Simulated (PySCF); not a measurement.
# Spectroscopy problems

Computed data (PySCF 2.14): GIAO PBE0/pcSseg-1 shieldings, J couplings at B3LYP/pcJ-1 (spin–dipole term left out of most H,H and C,H couplings), GFN2-xTB geometry. Relativity neglected, rapidly exchanging positions averaged, one conformer, gas phase.

Referencing at the same level of theory: TMS for ¹H (31.72 ppm) and ¹³C (186.93 ppm). Multiplet labels drop J under 1 Hz and among equivalent protons, and merge close values. Unscaled 3J(H,H) run several per cent high. Splittings of carbon signals by F and P are missing where no couplings were computed. Where no couplings were computed, multiplicities follow the n + 1 count of equivalent neighbours, and m marks all less simple cases (inequivalent or close neighbours, rings, F or P nearby). Shifts are as computed. Against solution values, carbons near 30 ppm lie about +3 ppm off and those near 130 ppm about +5 ppm. Of 1211 compounds with measured shifts, 218 miss one by over three times the rms of a fit or turn the order of signals round; such compounds aren't used in these exercises.

Question: C₇H₁₀. ¹H NMR (300 MHz, computed): δ 5.99 (m, 1H), 5.99 (m, 1H), 5.75 (m, 1H), 2.90 (m, 2H), 2.68 (m, 2H), 1.75 (sext, J = 1.7 Hz, 3H). ¹³C{¹H} NMR (computed): δ 137.7 (C), 131.2 (CH), 131.2 (CH), 125.9 (CH), 34.5 (CH2), 31.8 (CH2), 27.1 (CH3). Give a structure.

Answer: 1-methyl-1,4-cyclohexadiene. Rings plus π bonds: 3 (1 ring in the answer). 7 carbon signals for 7 carbons: no two carbons are equivalent. Carbon types of the structure: 1 × C, 3 × CH, 2 × CH2, 1 × CH3, which accounts for all hydrogens. δC 137.7: fully substituted alkene carbon; as expected for a trigonal carbon in a double bond. δC 131.2, 131.2, 125.9: alkene CH; as expected for a trigonal carbon in a double bond. δC 34.5, 31.8: allylic sp3 CH2; aliphatic region, no heteroatom directly attached. δH 5.99, 5.99, 5.75: hydrogen on an alkene CH; a vinylic proton, deshielded by the sp2 carbon and the C=C anisotropy.

The data come from this structure; uniqueness wasn't tested.

Question: C₃H₈F₂OSi₂. ¹H NMR (400 MHz, computed): δ 5.27 (s, 2H), 4.29 (s, 3H), 3.86 (s, 3H). ¹³C{¹H} NMR (computed): δ 167.3, 67.7, 54.0. What is it?

Answer: `InChI=1S/C3H8F2OSi2/c1-6-8-3(7)2(4)5/h8H2,1,7H3`. The formula gives 1 degree of unsaturation (no ring in the answer). 3 carbon signals for 3 carbons: no two carbons are equivalent. Carbon types of the structure: 2 × C, 1 × CH3, leaving 5 H on heteroatoms. δC 167.3, 67.7: fully substituted alkene carbon. δC 54.0: methyl carbon bonded to O; the inductive effect lowers its shielding. δH 5.27: hydrogen on a silicon bonded to C, O. δH 3.86: hydrogen on a methyl carbon bonded to O; its carbon carries O, an electronegative neighbour.

The shifts were computed for this structure.

Wall times: PBE0/pcSseg-1 NMR shielding (2 runs, 16 to 17 atoms), 16 to 50 s each; B3LYP/pcJ-1 indirect spin-spin coupling (17 atoms), 94 s. They ran on one thread of Arm Neoverse N1 (where recorded). The times give a sense of scale, and aren't a controlled comparison. Some hosts were shared, so the times are rough.
